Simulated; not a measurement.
Reactions of CH5BFN (`NCBF`).

Program: an electronic-structure code. Geometries: PBE0-D4/def2-TZVP. ΔE: electronic, gas phase. CCSD(T)/CBS is the MP2 limit (def2-TZVPP, def2-QZVPP) plus CCSD(T) − MP2 in def2-TZVPP, frozen cores. This one scheme is used for every species. Functionals use def2-TZVPP. Elements past krypton have def2 core potentials. For As, In outer-core shells are correlated without core-valence functions, which leaves a few kJ/mol of doubt a bond. Scalar relativity is left out up to krypton. One conformer a species, not always the lowest.

```tsv
reaction	CCSD(T)/CBS(def2) (kJ/mol)
`NCBF` + `B[SiH2]O` → `B[SiH2]OBF` + CH₃NH₂	-148
`NCBF` + `NCN[SiH3]` → `FBN[SiH3]` + `NCCN`	-158
`NCBF` + CH₃OH → `COCN` + `BF`	?
`NCBF` + `CCS` → `CCSCN` + `BF`	38
`NCBF` + `FCS` → `FBSCF` + CH₃NH₂	?
`NCBF` + NH₃ → `NBF` + CH₃NH₂	-127
`NCBF` + `[OH][InH2]` → `FB[O][InH2]` + CH₃NH₂	-169
`NCBF` + arsine → `FB[AsH2]` + CH₃NH₂	-7
```

Problem. Fill in the missing values. (Estimate.)

Solution. Computed: `NCBF` + CH₃OH → `COCN` + `BF`: +48.9 kJ/mol; `NCBF` + `FCS` → `FBSCF` + CH₃NH₂: -72.4 kJ/mol.

Largest T1 diagnostic: 0.017, for `[OH][InH2]`.

Wall-clock times of runs on species here (4 to 14 atoms): PBE0-D4/def2-TZVPP single point (20 runs), 0.3 to 5 s each; PBE0-D4/def2-TZVP vibrational analysis (17 runs), 2.1 s to 3.1 min each. They ran on 2 to 4 threads of various AMD EPYC, Arm Neoverse and Intel Xeon processors (where recorded). Some hosts were shared with other jobs. The program was a development build.
